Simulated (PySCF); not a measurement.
# NMR parameters of BMe2(k2-BH4)

BMe2(k2-BH4), C2H10B2.

Geometry:
```tsv
atom	x (Å)	y (Å)	z (Å)
B1	0.042	-0.043	0.033
C2	-0.239	-0.502	1.521
H3	-0.265	-1.603	1.579
H4	-1.178	-0.115	1.942
H5	0.589	-0.183	2.176
C6	1.358	-0.478	-0.732
H7	1.431	-1.577	-0.766
H8	2.245	-0.132	-0.176
H9	1.428	-0.097	-1.761
B10	-1.154	0.996	-0.802
H11	-2.153	1.327	-0.213
H12	-0.940	1.347	-1.935
H13	-1.058	-0.299	-0.747
H14	-0.127	1.316	-0.073
```

GIAO calculations in PySCF 2.14 on the PBE0-D3(BJ)/def2-SVP structure: isolated species, non-relativistic, equivalent atoms averaged; basis pcSseg-1.

Problem. Give the isotropic shieldings (ppm) with KT2, PBE0.

Solution. 
```tsv
atoms	environment	KT2	PBE0
C2/C6	carbon bonded to B, 3 H	175.4	176.9
B1	boron bonded to 2 C, B, 2 H	63.6	62.9
B10	boron bonded to B, 4 H	97.5	97.0
H11/H12	hydrogen on a boron bonded to B	27.34	27.46
H3/H4/H5/H7/H8/H9	hydrogen on a carbon bonded to B	30.57	30.64
H13/H14	bridging hydrogen	30.84	31.23
HOMO–LUMO gap (eV)	–	6.27	8.56
```

Problem. And the chemical shifts, against references computed in the same way?

Solution. 
```
            atoms  nucleus, reference   KT2  PBE0
            C2/C6            13C, TMS   7.8   7.5
               B1       11B, BF3·OEt2  36.3  37.9
              B10       11B, BF3·OEt2   2.4   3.8
          H11/H12             1H, TMS  3.84  3.81
H3/H4/H5/H7/H8/H9             1H, TMS  0.61  0.62
          H13/H14             1H, TMS  0.34  0.04
```

Problem. Which part of the shielding of C2/C6 depends on the functional?

Solution. Diamagnetic: KT2 252, PBE0 252 ppm; paramagnetic: KT2 -77, PBE0 -75 ppm. The diamagnetic part, set mainly by inner electrons, hardly moves; the paramagnetic part goes with low-lying magnetically allowed excitations and carries the spread.

Problem. What couplings does B3LYP/pcJ-1 (spin–dipole term only in couplings to heteroatoms) give?

Solution. 1J(B10,H11) = 140.4, 1J(C2,H3) = 125.7, 1J(B1,C2) = 58.7, 1J(B10,H13) = 57.7, 1J(B1,H13) = 46.4, 1J(B1,B10) = -5.9, 2J(H13,H14) = 19.3, 2J(H3,H4) = -15.6, 2J(H11,H13) = -9.7, 2J(B1,H11) = 6.2, 2J(B1,H3) = -5.1, 2J(C2,C6) = 3.2, 2J(C2,B10) = 3.2, 3J(C2,H11) = 4.9 Hz (averaged over equivalent pairs; isotopes 11B, 1H, 13C).

Wall time of the runs with 14 atoms in the input: KT2/pcSseg-1 NMR shielding, 14 s; PBE0/pcSseg-1 NMR shielding, 20 s; B3LYP/pcJ-1 indirect spin-spin coupling, 31 s. They ran on one thread of Intel Xeon at 2.7 GHz. The times give a sense of scale, and aren't a controlled comparison. The hosts were shared, so the times are rough.
